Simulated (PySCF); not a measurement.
Several species in one continuum solvent.

Level: PBE0/pcSseg-1 in PySCF, non-relativistic, each on one gas-phase PBE0-D3(BJ)/def2-SVP geometry that isn't relaxed in the solvent. The solvent is an IEF-PCM continuum (Bondi radii, 1.10 Å for H, scaled by 1.2). The model holds no explicit solvent molecules, cavitation or dispersion.

Problem. Order them by E(solvent) − E(gas) in dichloromethane (ε = 8.93), most negative first (kcal/mol).
A. `[CH2:1]=[CH:2][BH2-:3][CH3:4]` (charge -1) with C1–C2–B3–C4 -125°
B. `[CH3:1][n:2]1[n:3][c:4]([OH:5])[cH:6][cH:7][c:8]1=[O:9]` with N3–C4–O5–H 0°
C. `[BH3-]/C=C/C`
D. tetrahydroborate, `[BH4-]`
E. `[BH3-]/C=C\C`

Solution. D (-58.2), C (-52.3), E (-51.5), A (-49.9), B (-8.2).

```tsv
SMILES	charge	ΔE (kcal/mol)	polarisation term (kcal/mol)	HOMO shift (eV)	dipole gas (D)	dipole solvent (D)	atoms
[BH4-]	-1	-58.2	-58.2	-5.13	–	–	5
[BH3-]/C=C/C	-1	-52.3	-54.2	-4.15	–	–	12
[BH3-]/C=C\C	-1	-51.5	-53.1	-4.14	–	–	12
C=C[BH2-]C	-1	-49.9	-51.0	-4.16	–	–	12
Cn1nc(O)ccc1=O	0	-8.2	-9.2	-0.03	2.87	3.73	15
```

The ions come first: each gains 49.9 kcal/mol or more, the neutral species gain 8.2 at most. The polarisation term is half the interaction of the solute with the induced surface charges. No dipole is given for ions, as it depends on the origin.

Timing: 10 timed runs behind this (PBE0/pcSseg-1 NMR shielding; inputs of 5 to 15 atoms) needed 0.88 to 26 s of wall time each (median 12 s), on one thread of Arm Neoverse V2 or Intel Xeon Platinum 8488C (where recorded). Some hosts were shared with other jobs, which can slow a run.
